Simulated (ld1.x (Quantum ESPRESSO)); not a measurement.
**Pseudopotential generation for promethium: RRKJ, PBE, scalar-relativistic.**

ld1.x (Quantum ESPRESSO) 7.5 input, shortened:

```
&input
   title='Pm', zed=61., rel=1, dft='PBE', iswitch=3,
   config='[Xe] 4f5 5d0 6s0.5 6p0'
 /
 &inputp
   pseudotype=2, tm=.false., lloc=-1, rcloc=2.90,
   nlcc=.true., rcore=0.50
 /
4
6S  1  0   0.50   0.00  3.40  3.40  0.0
5P  2  1   6.00   0.00  2.90  2.90  0.0
5D  3  2   0.00   0.00  3.45  3.45  0.0
4F  4  3   5.00   0.00  1.10  1.10  0.0
 &test
   configts(1)='4f5 5p6 5d0 6s0.5 6p0'
 /
```

Q: Does this generation succeed?

A: No. ld1.x (Quantum ESPRESSO) 7.5 stopped with "compute_chi: n is too large": the Bessel-function wave could not be built (negative determinant in compute_phi), and the routine for χ then failed on it.

Cost: the run behind this lasted 0.18 s of wall time on one thread (processor not recorded).
